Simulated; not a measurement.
Two structures of C$_{2}$H$_{8}$NZn, doublet, reached by relaxing down either side of one saddle point (PBE0-D4/def2-TZVP). Energies are electronic, without zero-point energy. Program: an electronic-structure code. Basis: def2-TZVPP and def2-QZVPP. Cores are frozen in the correlated methods; orbitals are unrestricted. The 3s and 3p shells of Cu and Zn are frozen; filled d shells are correlated. Extrapolation: Hartree–Fock as exp(−7.88 √X), correlation as X^−2.97. First:

```xyz
12
angstrom
H 0.7124 0.7920 -0.7285
C 0.4198 -0.2630 -0.7453
Zn -0.7172 -0.6635 0.7793
C -1.8533 -1.0627 2.3032
N 2.0720 2.3127 -2.0816
H 1.3290 -0.8705 -0.7296
H -0.1001 -0.4588 -1.6873
H -1.6993 -2.0873 2.6524
H -2.9102 -0.9529 2.0458
H -1.6414 -0.3896 3.1383
H 2.8401 1.6333 -2.0360
H 1.5482 2.0102 -2.9108
```

Second:

```xyz
12
angstrom
H 0.9113 1.4615 -1.5491
C 0.5053 -1.7527 -1.3655
Zn -0.2121 -0.6170 0.0309
C -1.2386 -0.0532 1.6089
N 0.8258 1.3777 -0.5431
H 1.2100 -1.4241 -2.1322
H 0.2636 -2.8080 -1.4925
H -1.7882 -0.8753 2.0736
H -1.9699 0.7189 1.3461
H -0.5809 0.3733 2.3739
H 1.7605 1.4183 -0.1534
H 0.3131 2.1802 -0.1978
```

Problem. Which bonds change from the first to the second?

Solution. C₂H₆Zn ([CH3][Zn][CH3]) + NH₂ → C₂H₈NZn ([CH2][Zn]([CH3])[NH3]); bonds formed: H1–N5, Zn3–N5; bonds broken: H1–C2.

Problem. Give the saddle point's structure and its height above each. (An estimate is asked for; the value comes from the calculation.)

Solution. Computed: 42.7 kJ/mol above the first and 114.8 kJ/mol above the second (CCSD(T) at an estimated basis limit (MP2 extrapolated from triple and quadruple zeta, plus CCSD(T) − MP2 in triple zeta)).
| atom | x (Å) | y (Å) | z (Å) |
| --- | --- | --- | --- |
| H1 | 0.8789 | 0.6464 | -1.0388 |
| C2 | 0.5238 | -0.5772 | -1.0529 |
| Zn3 | -0.5619 | -0.6604 | 0.5455 |
| C4 | -1.6450 | -0.7144 | 2.1529 |
| N5 | 1.4171 | 1.8339 | -1.3091 |
| H6 | 1.4517 | -1.1527 | -1.0508 |
| H7 | 0.0107 | -0.7214 | -2.0060 |
| H8 | -1.5560 | -1.6807 | 2.6559 |
| H9 | -2.7005 | -0.5535 | 1.9187 |
| H10 | -1.3350 | 0.0623 | 2.8566 |
| H11 | 2.4007 | 1.5680 | -1.3928 |
| H12 | 1.1155 | 1.9497 | -2.2791 |

T1 diagnostic: at most 0.017. ⟨S²⟩ of the unrestricted Hartree–Fock references: 0.76 to 0.79 (a pure state has 0.75).

Labels in which every atom is bracketed show which atoms are joined, not bond orders.

For scale, one of the runs: CCSD(T)/def2-TZVPP, 269 basis functions, launched by `dft run in.yaml --threads 4 --pin off --events-out ev --progress --plain --max-ram 66560MiB --backend cuda --devices 0, --max-vram 37GiB`. Time: 21 s of wall clock on 4 CPU threads of an AMD EPYC 7R13 and a share of one NVIDIA H100; the host was shared. Peak host memory: 0.88 GiB.
